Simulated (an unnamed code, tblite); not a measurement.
Cost and result up the ladder for Ru(C5H4SiH3)2 (C10H14RuSi2) (27 atoms). Total charge 0; singlet. Geometry: PBE-D4/def2-SVP.

```xyz
27

Ru   -0.026    0.045   -0.028
C     0.899   -0.683   -1.863
Si    2.631   -0.142   -2.322
C     0.537   -1.808   -1.021
C    -0.889   -1.799   -0.826
C    -1.428   -0.671   -1.543
C    -0.334    0.013   -2.180
H     2.662    1.354   -2.480
H     3.099   -0.757   -3.618
H     3.592   -0.554   -1.240
H     1.236   -2.543   -0.601
H    -1.464   -2.525   -0.238
H    -2.487   -0.389   -1.599
H    -0.418    0.913   -2.803
C    -0.874    0.640    1.890
Si   -2.492   -0.099    2.473
C     0.453    0.090    2.094
C     1.404    0.903    1.385
C     0.682    1.966    0.733
C    -0.715    1.807    1.043
H    -3.577    0.229    1.483
H    -2.913    0.435    3.820
H    -2.352   -1.592    2.589
H     0.691   -0.801    2.690
H     2.489    0.744    1.350
H     1.120    2.761    0.117
H    -1.525    2.460    0.695
```

The unnamed code on 4 threads of Arm Neoverse V1 on a shared host; xTB runs through tblite. Times are rough, summed over both states, and most runs start from the orbitals of an earlier one. PBE0-D4/def2-SVP serves as the yardstick here, not as an exact answer. The other state is a doublet.

In the def2 sets Ru takes a core potential; there is no spin–orbit coupling. The xTB rows come from tblite.

Raw xTB energies of ions are shifted by several eV.

```tsv
level	functions	wall time
GFN1-xTB	95	-
GFN2-xTB	81	-
PBE-D4/def2-SVP	277	30 s
PBE0-D4/def2-SVP	277	95 s
```

Q: Estimate what each level gives for the vertical IE (eV).

A: 
| level | vertical IE (eV) | difference from PBE0-D4/def2-SVP (eV) |
| --- | --- | --- |
| GFN1-xTB | 12.77 | 5.26 |
| GFN2-xTB | 11.35 | 3.83 |
| PBE-D4/def2-SVP | 7.47 | -0.04 |
| PBE0-D4/def2-SVP | 7.52 | 0.00 |
